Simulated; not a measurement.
ReO3(vinyl) (C₂H₃O₃Re), relaxed as a singlet with RKS r2SCAN-D4/def2-SVP, starting from the GFN2-xTB geometry. Force threshold 0.02 eV/Å.

In the def2 sets Re takes a core potential; there is no spin–orbit coupling.

Start:

Cartesian coordinates in Å:
```
Re 0.658 -1.015 0.988
O 1.189 -2.326 0.130
O 1.732 0.179 1.389
O -0.776 -1.109 1.809
C -0.181 0.029 -0.725
C -0.675 1.243 -0.659
H -0.161 -0.544 -1.648
H -0.700 1.821 0.252
H -1.086 1.722 -1.537
```

| step | energy (eV) | largest force component (eV/Å) | SCF passes |
| --- | --- | --- | --- |
| 1 | -10386.1558 | 4.690 | 22 |
| 2 | -10387.0332 | 1.373 | 32 |
| 3 | -10387.1533 | 0.629 | 29 |
| 4 | -10387.1675 | 0.253 | 31 |
| 5 | -10387.1721 | 0.211 | 22 |
| 6 | -10387.1910 | 0.088 | 28 |
| 7 | -10387.1957 | 0.475 | 28 |
| 8 | -10387.2272 | 0.063 | 27 |
| 9 | -10387.2327 | 0.062 | 29 |
| 10 (rejected) | -10387.2314 | 0.280 | 28 |
| 11 | -10387.2328 | 0.191 | 31 |
| 12 (rejected) | -10387.2316 | 0.187 | 31 |
| 13 | -10387.2351 | 0.006 | 23 |

Force components are those of the run's own axes.

End:

```xyz
9

Re    0.542   -0.948    0.874
O     1.682   -2.000    0.148
O     1.278    0.280    1.811
O    -0.647   -1.819    1.745
C    -0.436   -0.003   -0.659
C    -0.475    1.333   -0.800
H    -0.951   -0.651   -1.385
H     0.024    2.012   -0.100
H    -1.016    1.796   -1.635
```

By distances, no bond broke or formed. The bond that changes most is Re1–C5, from 2.17 to 2.05 Å (atoms count from 1).

No frequencies were taken in this run, so the end may be a saddle point.

It took 11 s on 4 threads of Intel Xeon 6975P-C on a shared host.
